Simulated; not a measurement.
Reaction (silylene loss): `FCOB[SiH3]` → `BOCF` + `[SiH2]`

Gas-phase electronic energies from the program, PBE0-D4/def2-TZVP geometries. CCSD(T)/CBS adds triple-zeta CCSD(T) − MP2 to the extrapolated MP2 energy (def2 sets, frozen cores). This one scheme is used for every species. DFT in def2-TZVPP. B3LYP here is the variant with VWN-RPA as its local correlation; programs differ in this. HSE06 is defined as in plane-wave codes. Each species was taken in one conformer, which may not be the lowest.

| level | ΔE (kJ/mol) | difference from CCSD(T)/CBS |
| --- | --- | --- |
| PBE-D4 | 223.9 | 13.7 |
| revPBE-D4 | 218.4 | 8.2 |
| BLYP-D4 | 199.8 | -10.4 |
| r2SCAN-D4 | 234.6 | 24.4 |
| B97M-V | 211.9 | 1.7 |
| PBE0-D4 | 227.8 | 17.6 |
| B3LYP-D4 | 206.8 | -3.4 |
| r2SCAN0-D4 | 233.3 | 23.1 |
| HSE06-D4 | 227.4 | 17.2 |
| BHLYP-D4 | 211.7 | 1.5 |
| CAM-B3LYP-D4 | 212.5 | 2.3 |
| ωB97X-V | 222.7 | 12.5 |
| ωB97M-V | 204.4 | -5.8 |
| B2PLYP | 202.8 | -7.4 |
| PBE-QIDH | 226.1 | 15.9 |
| PBE | 215.8 | 5.6 |
| revPBE | 199.6 | -10.6 |
| BLYP | 183.1 | -27.1 |
| r2SCAN | 232.5 | 22.3 |
| PBE0 | 220.7 | 10.5 |
| B3LYP | 193.8 | -16.4 |
| r2SCAN0 | 230.8 | 20.6 |
| HSE06 | 220.7 | 10.5 |
| BHLYP | 200.9 | -9.3 |
| LC-ωPBE | 230.4 | 20.2 |
| HF/def2-SVP | 182.3 | -27.9 |
| MP2/def2-SVP | 213.7 | 3.5 |
| CCSD/def2-SVP | 195.3 | -14.9 |
| CCSD(T)/def2-SVP | 199.9 | -10.3 |
| HF/def2-TZVPP | 181.9 | -28.3 |
| MP2/def2-TZVPP | 216.7 | 6.5 |
| SCS-MP2/def2-TZVPP | 205.1 | -5.1 |
| CCSD/def2-TZVPP | 198.8 | -11.4 |
| CCSD(T)/def2-TZVPP | 204.4 | -5.8 |
| HF/def2-QZVPP | 181.9 | -28.3 |
| MP2/def2-QZVPP | 220.0 | 9.8 |
| SCS-MP2/def2-QZVPP | 208.6 | -1.6 |
| HF/CBS(def2) | 181.8 | -28.4 |
| MP2/CBS(def2) | 222.4 | 12.2 |
| CCSD/CBS(def2) | 204.6 | -5.6 |
| CCSD(T)/CBS | 210.2 | 0 |

Largest T1 diagnostic among the species: 0.014.

Leaving LDA and LC-ωPBE aside and taking each functional with its dispersion term where it has one, the values spread over 34.8 kJ/mol, from BLYP-D4 to r2SCAN-D4. LDA lies +35.5 kJ/mol from PBE without D4. The D4 term adds +12.9 kJ/mol with B3LYP and +7.0 kJ/mol with PBE0; it sums over pairs of atoms, weighted by their polarisabilities, and B3LYP, whose exchange is more repulsive, gets the larger term.

CCSD(T)/CBS has its own doubt, a few kJ/mol and more with outer-core shells, so smaller differences from it don't rank the levels.

Wall times of runs on species here (3 to 11 atoms): revPBE-D4/def2-TZVPP single point (3 runs), 0.2 to 1.7 s each on 2 to 4 threads; CCSD(T)/def2-QZVPP single point, 2.1 s on 2 threads; CAM-B3LYP-D4/def2-TZVPP single point (3 runs), 0.3 to 4.4 s each on 2 to 4 threads; r2SCAN-D4/def2-TZVPP single point (3 runs), 0.55 to 4 s each on 2 to 4 threads; wB97M-V/def2-TZVPP single point (3 runs), 0.85 to 10 s each on 2 to 4 threads; PBE0-D4/def2-TZVP vibrational analysis (3 runs), 0.9 s to 2.7 min each on 2 to 4 threads. They ran on Arm Neoverse V1 or virtual AMD Turin (where recorded). Some hosts were shared, so the times are rough. The program was a development build.
